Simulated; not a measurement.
Consider the redistribution: `B[SiH2]C#N` + `C[Se][SiH2]O` → `B[SiH2][SiH2]O` + `C[Se]C#N`.

Computed with an electronic-structure code on PBE0-D4/def2-TZVP structures; ΔE is electronic, products minus reactants. CCSD(T)/CBS is the MP2 limit (def2-TZVPP, def2-QZVPP) plus CCSD(T) − MP2 in def2-TZVPP, frozen cores. Functionals use def2-TZVPP. B3LYP here is the variant with VWN-RPA as its local correlation; programs differ in this. For Se outer-core shells are correlated without core-valence functions, which leaves a few kJ/mol of doubt a bond. Scalar relativity is left out up to krypton. Each species was taken in one conformer, which may not be the lowest.

CCSD(T)/CBS gives +132.2 kJ/mol.

Task: Another level gave +120.4 kJ/mol. Which?
A. PBE0-D4/def2-TZVPP
B. CCSD(T)/def2-TZVPP
C. B3LYP/def2-TZVPP
D. CCSD/def2-TZVPP

Result: C. B3LYP 120.4, CCSD/def2-TZVPP 129.1, CCSD(T)/def2-TZVPP 124.8, PBE0-D4 114.5 kJ/mol.

Largest T1 diagnostic among the species: 0.014.

From PBE to PBE0 (25 % exact exchange), in def2-TZVPP and without D4, ΔE moves by +12.7 kJ/mol. In def2-TZVPP, CCSD(T) changes the Hartree–Fock value by −23.3 kJ/mol (the triples alone add −4.3 kJ/mol) and MP2 changes it by −14.9 kJ/mol.

CCSD(T)/CBS has its own doubt, a few kJ/mol and more with outer-core shells, so smaller differences from it don't rank the levels.

Wall-clock times of runs on species here (7 to 11 atoms): PBE0-D4/def2-TZVPP single point (4 runs), 2.5 to 6 s each on 2 to 4 threads; PBE0-D4/def2-TZVP vibrational analysis (3 runs), 85 s to 3.8 min each on 2 threads. They ran on various Arm Neoverse processors. The hosts were shared, so the times are rough. The program was a development build.
